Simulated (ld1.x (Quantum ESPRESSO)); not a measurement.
BLYP RRKJ dataset for P (Z = 15), non-relativistic all-electron reference.

Input for ld1.x (Quantum ESPRESSO) 7.5:

```
&input
   title='P', zed=15., rel=0, dft='BLYP', iswitch=3,
   config='[Ne] 3s2 3p1 3d-2',
   nld=3, rlderiv=1.55, eminld=-4.0, emaxld=5.0, deld=0.02
 /
 &inputp
   pseudotype=2, tm=.false., rho0=0.005, lloc=-1, rcloc=1.20,
   nlcc=.false.,
   file_pseudopw='P.UPF', file_wfcaegen='ae.wfc', file_wfcncgen='nc.wfc', file_beta='beta', file_chi='chi'
 /
3
3S  1  0   2.00   0.00  1.15  1.15  0.0
3P  2  1   1.00   0.00  1.40  1.40  0.0
3D  3  2  -2.00   0.05  1.25  1.25  0.0
 &test
   configts(1)='3s2 3p1'
 /
```

Command:

```bash
ld1.x < P.in > P.out
```

Resulting log (shortened: banner, matrices, multipoles, cross overlaps and the repeated all-electron block are left out):

```
[... start of the log left out ...]

     Etot =    -680.338886 Ry,    -340.169443 Ha,   -9256.482104 eV

     Ekin =     679.493699 Ry,     339.746849 Ha,    9244.982743 eV
     Encl =   -1597.923725 Ry,    -798.961863 Ha,  -21740.859837 eV
     Eh   =     283.105793 Ry,     141.552897 Ha,    3851.850543 eV
     Exc  =     -45.014653 Ry,     -22.507326 Ha,    -612.455553 eV

     normalization and overlap integrals

     s(1S/1S) =  1.000000  <r> =   0.1040  <r2> =    0.0145  r(max) =   0.0684
     s(2S/2S) =  1.000000  <r> =   0.5216  <r2> =    0.3243  r(max) =   0.4187
     s(2P/2P) =  1.000000  <r> =   0.4849  <r2> =    0.2951  r(max) =   0.3559
     s(3S/3S) =  1.000000  <r> =   1.7453  <r2> =    3.4985  r(max) =   1.5173
     s(3P/3P) =  1.000000  <r> =   1.9752  <r2> =    4.5416  r(max) =   1.6769

     ------------------------ End of All-electron run ------------------------

     --------------------- Generating NC pseudopotential ---------------------

      Generating local potential from pseudized AE potential:
      Matching radius rcloc =   1.2000

      Local pseudo, rcloc= 1.212 Estimated cut-off energy=    15.66 Ry
     Message from routine compute phi:
     negative determinant

      ld=   1.048864 f2ae -2.671559 faenor  0.154478
           0        1148        1147   101.18492657757686

 %%%%%%%%%%%%%%%%%%%%%%%%%%%%%%%%%%%%%%%%%%%%%%%%%%%%%%%%%%%%%%%%%%%%%%%%%%%%%%
     Error in routine compute_chi (1):
     n is too large
 %%%%%%%%%%%%%%%%%%%%%%%%%%%%%%%%%%%%%%%%%%%%%%%%%%%%%%%%%%%%%%%%%%%%%%%%%%%%%%

     stopping ...
```

The run stopped because the Bessel-function wave could not be built (negative determinant in compute_phi), and the routine for χ then failed on it.

The run took about 0.05 s on one core of a shared server CPU.
